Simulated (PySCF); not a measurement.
**How methods differ on the excitation energy of Po**

Po [Xe] 4f14 5d10 6s2 6p4 (3P) → Po [Xe] 4f14 5d10 6s1 6p4 6d1 (high-spin determinant), as a difference of total energies. Computed with PySCF 2.14 in aug-cc-pVTZ-PP with one added diffuse shell each of d, f type with ECP60MDF (6s5p5d3f, 67 functions), with scalar relativity through the core potential. Correlated levels: valence: 5s2 5p6 5d10 frozen. The calculations carry no spin-orbit coupling.

| method | excitation energy (cm⁻¹) |
| --- | --- |
| UHF | 135460 |
| LDA | 146840 |
| PBE | 142970 |
| PBE0 | 143200 |
| r2SCAN | 143250 |
| PW91 | 143460 |
| wB97M-V | 144150 |
| B97-3 | 144190 |
| BHandHLYP | 144680 |
| MP2 (valence) | 137330 |
| SCS-MP2 (valence) | 138080 |

Spin-orbit coupling is strong in these open shells (close to jj coupling). The scalar numbers leave it out and a first-order estimate fails, so it can dominate the gap to the real levels.

The upper state lies above the first ionisation limit, where it may autoionise and the basis confines it.

The promoted electron is Rydberg-like, and one or two diffuse shells describe it only roughly, which tends to raise the upper state.

One determinant can mix LS terms or lose the atom's symmetry, so its energy needn't be that of a pure term.
